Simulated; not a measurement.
Ionisation ladder of erbium, from Er I to Er XXII. Each ion is in the ground configuration listed by NIST, and IE = E(next ion) - E(this ion). Calculated with a radial shooting solver on a logarithmic mesh with Libxc functionals: Dirac Kohn-Sham, BLYP, spin-unpolarised, spherical densities, finite nucleus; open shells fill j = l - 1/2 first; Fermi nuclear charge, rms radius 5.2516 fm.

species            configuration  E (hartree)  IE, Delta-SCF (eV)  -e(HOMO) (eV)   HOMO  <r> HOMO (bohr)  IE, NIST (eV)       kind  error (eV)
Er I               [Xe] 4f12 6s2  -13099.2791               6.348          2.383  4f7/2            0.848          6.108       exp.      +0.240
Er II              [Xe] 4f12 6s1  -13099.0459              12.097          9.006  4f7/2            0.840          11.92  semi-emp.      +0.181
Er III                 [Xe] 4f12  -13098.6013              25.423         16.764  4f7/2            0.832          22.70  semi-emp.      +2.723
Er IV                  [Xe] 4f11  -13097.6670              44.726         34.613  4f7/2            0.774          42.42  semi-emp.      +2.306
Er V                   [Xe] 4f10  -13096.0234              76.961         55.250  4f7/2            0.733              -                      -
Er VI     [Kr] 4d10 4f10 5s2 5p5  -13093.1951              92.505         72.202  4f7/2            0.723             96     theory      -3.495
Er VII    [Kr] 4d10 4f10 5s2 5p4  -13089.7956              108.57         89.910  4f7/2            0.714            114     theory        -5.4
Er VIII   [Kr] 4d10 4f10 5s2 5p3  -13085.8059              125.09         108.32  4f7/2            0.705            131     theory        -5.9
Er IX     [Kr] 4d10 4f10 5s2 5p2  -13081.2088              150.32         127.39  4f7/2            0.696            158     theory        -7.7
Er X      [Kr] 4d10 4f10 5s2 5p1  -13075.6845              168.49         147.73  4f7/2            0.687            177     theory        -8.5
Er XI         [Kr] 4d10 4f10 5s2  -13069.4928              182.92         168.68  4f7/2            0.678            201     theory       -18.1
Er XII         [Kr] 4d10 4f9 5s2  -13062.7705              212.50         197.44  4f7/2            0.656            235     theory       -22.5
Er XIII        [Kr] 4d10 4f8 5s2  -13054.9613              243.65         227.82  4f7/2            0.636            268     theory       -24.4
Er XIV         [Kr] 4d10 4f7 5s2  -13046.0074              284.47         259.73  4f7/2            0.618            290     theory        -5.5
Er XV          [Kr] 4d10 4f7 5s1  -13035.5532              305.95         284.52  4f7/2            0.611            311     theory        -5.1
Er XVI             [Kr] 4d10 4f7  -13024.3098              327.09         309.79  4f7/2            0.605            345     theory       -17.9
Er XVII            [Kr] 4d10 4f6  -13012.2895              364.39         346.33  4f5/2            0.586            381     theory       -16.6
Er XVIII           [Kr] 4d10 4f5  -12998.8983              401.40         382.68  4f5/2            0.572            415     theory       -13.6
Er XIX             [Kr] 4d10 4f4  -12984.1470              439.71         420.34  4f5/2            0.559            450     theory       -10.3
Er XX              [Kr] 4d10 4f3  -12967.9881              479.27         459.28  4f5/2            0.547            486     theory        -6.7
Er XXI             [Kr] 4d10 4f2  -12950.3753              520.05         499.46  4f5/2            0.536            520     theory        +0.1
Er XXII            [Kr] 4d10 4f1  -12931.2638              562.03         540.84  4f5/2            0.525            555     theory        +7.0

Reference values: NIST Atomic Spectra Database (exp. = measured, semi-emp. = semi-empirical, theory = theoretical value adopted there). Errors are taken from the NIST values before rounding. The ionisation energy per charge of the ion left behind rises most, in proportion, at Er III ([Xe] 4f12), from 6.048 to 8.474 eV. Against the entries that are not theoretical the mean signed error is +5.7 % and the largest +12.0 %. Spin polarisation and multiplet splitting are left out, so open shells lie too high by an amount that depends on their filling.

Beside tabulated values, note that spin-unpolarised runs miss the spin-polarisation part of the exchange energy of open shells. No tabulated value is given for the 4+ ions of Nd, Pm and Eu to Yb, where it belongs to another shell than the one emptied here.

Timing: 23 timed runs behind this needed 0.09 to 2.8 s of wall time each (median 0.14 s), on one thread (processor not recorded).
